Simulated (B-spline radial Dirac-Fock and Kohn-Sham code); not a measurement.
Method: a relativistic independent-particle model: LDA orbitals of the hole state, radiative multipoles to third order, Auger rates from the Coulomb interaction with a continuum orbital, Dirac-Fock energies. Computed with a radial B-spline solver. Free neutral atoms.

**Question.** Order these holes by natural width, smallest first.
A. Be K (1s)
B. Au K (1s)
C. Es L3 (2p3/2)
D. Mo L2 (2p1/2)
E. At M5 (3d5/2)

**Answer.** A (0.0307 eV), D (1.82 eV), E (2.97 eV), C (10.0 eV), B (50.4 eV).

**Question.** Order these holes by natural width, smallest first.
A. Er M4 (3d3/2)
B. Rb M4 (3d3/2)
C. Db K (1s)
D. Bh L2 (2p1/2)
E. Lv M5 (3d5/2)

**Answer.** B (0.0721 eV), A (2.15 eV), E (6.93 eV), D (14.7 eV), C (156 eV).

**Question.** Order these holes by natural width, smallest first.
A. Hg K (1s)
B. Bk L3 (2p3/2)
C. Pu K (1s)
D. Os L3 (2p3/2)
E. Ag L3 (2p3/2)

**Answer.** E (2.16 eV), D (5.09 eV), B (9.45 eV), A (53.1 eV), C (101 eV).
